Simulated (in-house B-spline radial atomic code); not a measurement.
## No+: [Kr] 4d10 4f14 5s2 (5p1/2)2 (5p3/2)3 5d10 5f14 6s2 6p6 7s2 (with a hole in an inner shell)

Method: Dirac-Kohn-Sham relativistic LDA, spherical fractional occupations, Fermi nucleus of rms radius 5.89892 fm. Calculated with a radial B-spline atomic code at the basis-set limit.

Z_r = [3n² - l(l+1)]/(2<r>); Z_e = n√(-2ε); the last column is Slater's effective charge. Values are occupation-weighted means over j. An effective charge above Z reflects the relativistic contraction of the inner shells.

| shell | electrons | ε (eV) | <r> (bohr) | Z_r | Z_e | Slater |
| --- | --- | --- | --- | --- | --- | --- |
| 1s | 2 | -148230 | 0.01169 | 128.31 | 104.38 | 101.70 |
| 2s | 2 | -28871 | 0.04811 | 124.72 | 92.13 | 97.85 |
| 2p | 6 | -23745 | 0.04603 | 108.63 | 83.55 | 97.85 |
| 3s | 2 | -7536.1 | 0.1259 | 107.22 | 70.60 | 90.75 |
| 3p | 6 | -6117 | 0.1312 | 95.27 | 63.61 | 90.75 |
| 3d | 10 | -4795.1 | 0.1218 | 86.20 | 56.32 | 80.85 |
| 4s | 2 | -2040.2 | 0.2711 | 88.53 | 48.98 | 74.25 |
| 4p | 6 | -1569.8 | 0.2937 | 78.30 | 42.97 | 74.25 |
| 4d | 10 | -1081.9 | 0.3063 | 68.56 | 35.67 | 62.85 |
| 4f | 14 | -635.31 | 0.2952 | 60.98 | 27.33 | 51.45 |
| 5s | 2 | -484.26 | 0.5467 | 68.59 | 29.83 | 44.70 |
| 5p | 5 | -336.08 | 0.6102 | 59.82 | 24.85 | 44.70 |
| 5d | 10 | -162.06 | 0.7139 | 48.32 | 17.26 | 31.85 |
| 6s | 2 | -76.202 | 1.197 | 45.10 | 14.20 | 13.20 |
| 6p | 6 | -39.558 | 1.509 | 35.12 | 10.23 | 13.20 |
| 5f | 14 | -20.417 | 1.003 | 31.41 | 6.13 | 20.45 |
| 7s | 2 | -11.564 | 3.203 | 22.95 | 6.45 | 3.85 |

The least bound orbital is 7s1/2 at -11.56 eV, and it is also the most diffuse (<r> = 3.203 bohr). The part-filled 5p shell lies below the filled 7s shell in orbital energy.

For the 1s electron the small component carries 16.1 % of the norm, the zero-frequency Breit interaction raises the level by 730.7 eV, self-energy by 535.2 eV, and vacuum polarisation lowers it by 157.2 eV.

Run time: the run behind this took 1.4 s of wall time on one thread (processor not recorded).
